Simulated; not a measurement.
Results of a calculation; reference values are marked as such.
Dy IV, configuration [Xe] 4f9 (the NIST ground configuration).

Code: a radial shooting solver on a logarithmic mesh with Libxc functionals. Model: Dirac Kohn-Sham, BLYP, spin-unpolarised, spherical densities, finite nucleus; open shells fill j = l - 1/2 first; Fermi nuclear charge, rms radius 5.2218 fm.

Energy parts (hartree):
| part | energy |
|---|---|
| total | -12166.4692 |
| kinetic | 13344.3396 |
| electron-nucleus | -29924.1551 |
| Hartree | 4677.6370 |
| exchange-correlation | -264.2907 |

Orbitals (lengths in bohr, moments of r in powers of bohr; <r^-3> diverges for s and p1/2; r(90%) holds 90 % of the orbital's charge):
orbital  occ.  eigenvalue (hartree)   <1/r>       <r^4>  <r^-3>  r(90%)  small-component weight
1s1/2       2             -1970.809   74.56   9.918e-07       -  0.0382                6.07e-02
2s1/2       2             -329.0094   17.86   0.0001553       -   0.139                1.35e-02
2p1/2       2             -313.0092   17.84  0.00009553       -   0.123                1.35e-02
2p3/2       4             -283.5935   15.62   0.0001279   11010   0.132                1.25e-02
3s1/2       2             -74.16339   6.524    0.005962       -   0.344                4.31e-03
3p1/2       2             -67.17499   6.440    0.005383       -   0.336                4.25e-03
3p3/2       4             -61.06790   5.876    0.006691    2367   0.355                3.96e-03
3d3/2       4             -49.03864   5.757    0.004771   400.3   0.327                3.84e-03
3d5/2       6             -47.70508   5.618    0.005103   353.0   0.333                3.75e-03
4s1/2       2             -15.61947   2.730      0.1459       -   0.761                1.38e-03
4p1/2       2             -12.86100   2.623      0.1648       -   0.786                1.30e-03
4p3/2       4             -11.49084   2.429      0.2050   531.6   0.830                1.19e-03
4d3/2       4              -6.94352   2.211      0.2881   76.76   0.905                1.02e-03
4d5/2       6              -6.69469   2.163      0.3092   66.62   0.921                9.92e-04
5s1/2       2              -2.86468   1.047       4.924       -    1.83                2.95e-04
5p1/2       2              -2.09629  0.9296       7.930       -    2.07                2.37e-04
5p3/2       4              -1.90649  0.8635       10.18   72.73    2.21                2.11e-04
4f5/2       6              -1.28073   1.630       1.849   9.850    1.37                6.05e-04
4f7/2       3              -1.24602   1.609       1.986   9.463    1.39                5.93e-04

The highest occupied level is 4f7/2 at -33.906 eV. For comparison, the ionisation energy in NIST's Atomic Spectra Database is 41.2 eV (semi-empirical). In exact Kohn-Sham theory the highest level is minus the ionisation energy, but local and semilocal functionals leave it too shallow, through self-interaction and a potential that decays too fast; potentials with the right tail come closer. The density falls to 0.001 e/bohr^3 at r = 3.20 bohr. Summed over all electrons, <r^2> = 34.31 bohr^2, which gives a Langevin (diamagnetic) susceptibility term of -27.2 x 10^-6 cm^3/mol.

Beside tabulated values, note that spin-unpolarised runs miss the spin-polarisation part of the exchange energy of open shells.

Cost: the run behind this took 0.13 s (wall time) on one thread (processor not recorded).
